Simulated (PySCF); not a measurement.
These 2 structures share the formula C5H7BO2. Level of theory: PBE0-D3(BJ)/def2-SVP geometry optimisation, gas phase in PySCF. One conformer each; no zero-point energy, no entropy. No frequencies were run at this level. Point groups hold within 0.08 Å.

Question: Order them by energy at this level, lowest first, and give relative energies in kcal/mol.
A. `[OH:1][B:2]([OH:3])[C:4]1=[CH:5][CH:6]=[CH:7][CH2:8]1` with H–O1–B2–O3 179°, O1–B2–O3–H 0°
B. `[CH2:1]=[CH:2][C:3]1=[O+:4][BH2-:5][O:6][CH:7]=[CH:8]1` with C1–C2–C3–O4 1°

Answer: A (0.0), B (54.4).

As drawn, the lower has an O–H bond, which the higher lacks.

| SMILES | E (Eh) | E rel (kcal/mol) | dipole (D) | point group | A, B, C (MHz) |
| --- | --- | --- | --- | --- | --- |
| OB(O)C1=CC=CC1 | -369.44947 | 0.0 | 0.88 | near Cs | 4678, 1394, 1081 |
| C=CC1=[O+][BH2-]OC=C1 | -369.36283 | 54.4 | 4.87 | – | 4988, 1557, 1199 |

Question: How do the relative energies change in single points at PBE0/pcSseg-1 (no added dispersion term) on the same geometries?

Answer: 
| SMILES | PBE0-D3(BJ)/def2-SVP (kcal/mol) | PBE0/pcSseg-1 (kcal/mol) | shift |
| --- | --- | --- | --- |
| OB(O)C1=CC=CC1 | 0.0 | 0.0 | 0.0 |
| C=CC1=[O+][BH2-]OC=C1 | 54.4 | 55.6 | +1.2 |

Each column counts from its own lowest isomer. The order is unchanged; the largest shift is 1.2 kcal/mol.

Wall times with 15 atoms in the input: PBE0/pcSseg-1 NMR shielding (2 runs), 22 to 40 s each; PBE0-D3(BJ)/def2-SVP geometry optimisation (2 runs), 80 s to 2 min each. They ran on one thread of Arm Neoverse N1 or Arm Neoverse V1. Each time covers all that its run computed. The hosts were shared with other jobs, which can slow a run.
